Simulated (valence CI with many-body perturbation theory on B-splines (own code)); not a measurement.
**Ts XXXVI: calculated level list**

Method: configuration interaction combined with many-body perturbation theory (CI+MBPT): four valence electrons over a frozen Dirac-Fock core [Xe] 4f14 5d10, a basis of 7 s, 7 p, 7 d, 7 f, 4 g, 2 h functions for each j, with the one-electron correlation potential Σ1, the two-electron term Σ2, the three-electron term Σ3, Breit, model QED; selected CI, second order for the rest, scaled by the run's own slope (own B-spline code, finite nucleus).

No measured spectrum was set against this ion. As an estimate, large intervals hold to a few tenths of a per cent, small ones and those within an open d or f shell to about a per cent. The start configuration was taken from a lighter ion of the sequence.

Levels 46 to 90 of 195, with energies above the lowest level, (5f5/2^4) J=4. "Leading %" is the weight of the configuration and term that name the level; weights of strongly mixed levels are sums over their largest components and can fall short. In the jj column 3d3/2^4 stands for four electrons in 3d with j = 3/2. Lifetimes count E1, E2, E3, M1 and M2 decay at the calculated energies, and are blank where another channel may lead or the interval is too uncertain; long ones can be off by a factor of two.

```
No.  Configuration  Term   J  E (cm⁻¹)  Leading %                Leading jj  Lifetime      g
 46         5f3 6s   3F°   3    221300         26         5f5/2^3 6s (94 %)   2.77 μs  1.045
 47            5f4    1I   6    222110         31    5f5/2^2 5f7/2^2 (92 %)    110 μs  1.069
 48            5f4    1N  10    229270         55    5f5/2^2 5f7/2^2 (97 %)   11.1 ms  1.041
 49            5f4    3H   4    229520         39    5f5/2^2 5f7/2^2 (98 %)   55.3 μs  1.098
 50            5f4    3I   5    232880         30    5f5/2^2 5f7/2^2 (84 %)   69.5 μs  1.055
 51            5f4    3K   6    233520         39    5f5/2^2 5f7/2^2 (95 %)   76.6 μs  1.073
 52            5f4    5D   2    237400         46    5f5/2^2 5f7/2^2 (92 %)   44.4 μs  1.220
 53            5f4    3H   5    238590         42    5f5/2^2 5f7/2^2 (90 %)    102 μs  1.095
 54            5f4    3F   3    240610         36    5f5/2^2 5f7/2^2 (91 %)   70.9 μs  1.176
 55            5f4    3G   4    240960         52    5f5/2^2 5f7/2^2 (96 %)   54.8 μs  0.998
 56            5f4    3G   3    241450         46    5f5/2^2 5f7/2^2 (92 %)    111 μs  0.969
 57            5f4    5D   0    246570         55    5f5/2^2 5f7/2^2 (94 %)   26.3 μs       
 58            5f4    1L   8    246690         52    5f5/2^2 5f7/2^2 (99 %)    346 μs  1.049
 59            5f4    3K   7    250520         56    5f5/2^2 5f7/2^2 (98 %)    128 μs  1.065
 60         5f3 6s   5I°   6    254850         69   5f5/2^2 5f7/2 6s (96 %)   26.2 μs  1.069
 61         5f3 6s   5I°   5    256040         60   5f5/2^2 5f7/2 6s (95 %)   10.4 μs  0.940
 62            5f4    3H   5    260360         43    5f5/2^2 5f7/2^2 (89 %)   34.1 μs  1.024
 63            5f4    3G   3    260440         32    5f5/2^2 5f7/2^2 (92 %)   52.2 μs  1.036
 64            5f4    1I   6    263390         45    5f5/2^2 5f7/2^2 (94 %)    340 μs  1.034
 65            5f4    3G   4    265530         32    5f5/2^2 5f7/2^2 (92 %)   13.8 μs  1.045
 66            5f4    3P   2    266750         35    5f5/2^2 5f7/2^2 (90 %)   61.2 μs  1.122
 67         5f3 6s   3G°   4    269900         33   5f5/2^2 5f7/2 6s (96 %)   3.92 μs  0.954
 68            5f4    3P   1    271200         49    5f5/2^2 5f7/2^2 (91 %)   16.5 μs  1.124
 69            5f4    3K   7    273780         48      5f5/2 5f7/2^3 (95 %)   22.4 μs  1.064
 70         5f3 6s   5F°   2    274910         43   5f5/2^2 5f7/2 6s (97 %)   3.02 μs  1.297
 71         5f3 6s   5F°   3    275840         48   5f5/2^2 5f7/2 6s (98 %)   1.71 μs  1.094
 72         5f3 6s   3I°   5    276860         42  5f5/2^2 5f7/2 6s (100 %)   3.62 μs  1.057
 73            5f4    5I   8    281670         46      5f5/2 5f7/2^3 (93 %)   32.0 μs  1.094
 74         5f3 6s   3K°   7    282870         41   5f5/2^2 5f7/2 6s (92 %)   13.6 μs  1.078
 75            5f4    3H   4    283390         33    5f5/2^2 5f7/2^2 (71 %)   18.9 μs  0.999
 76         5f3 6s   5F°   1    286830         36   5f5/2^2 5f7/2 6s (96 %)   1.55 μs  0.963
 77         5f3 6s   3K°   6    288100         60   5f5/2^2 5f7/2 6s (98 %)   8.20 μs  0.925
 78            5f4    3F   2    288380         46    5f5/2^2 5f7/2^2 (65 %)   23.5 μs  1.059
 79         5f3 6s   3F°   2    289570         26   5f5/2^2 5f7/2 6s (96 %)   1.16 μs  1.118
 80         5f3 6s   1G°   4    290280         33   5f5/2^2 5f7/2 6s (95 %)    613 ns  1.097
 81         5f3 6s   3G°   3    291510         34   5f5/2^2 5f7/2 6s (96 %)    766 ns  1.028
 82            5f4    3H   6    293750         57    5f5/2^2 5f7/2^2 (54 %)   60.2 μs  1.150
 83         5f3 6s   5G°   4    295090         52   5f5/2^2 5f7/2 6s (95 %)   1.41 μs  1.155
 84         5f3 6s   5D°   0    298580         70  5f5/2^2 5f7/2 6s (100 %)   1.26 μs       
 85            5f4    3G   4    298900         32      5f5/2 5f7/2^3 (78 %)   22.0 μs  1.050
 86         5f3 6s   3K°   8    298990         42   5f5/2^2 5f7/2 6s (93 %)   2.36 μs  1.091
 87            5f4    3I   5    299120         24      5f5/2 5f7/2^3 (94 %)   23.8 μs  1.103
 88            5f4    3D   1    300050         56      5f5/2 5f7/2^3 (98 %)            0.718
 89         5f3 6s   5G°   3    300430         22   5f5/2^2 5f7/2 6s (95 %)    672 ns  1.038
 90            5f4    3L   9    300430         73     5f5/2 5f7/2^3 (100 %)   53.5 μs  1.081
```

Where two levels of one J and parity lie close, their mixing, g and order are uncertain.

Run time: the calculation behind this needed 3.9 min on one thread of Intel Xeon at 2.3 GHz. The host was shared with other jobs.
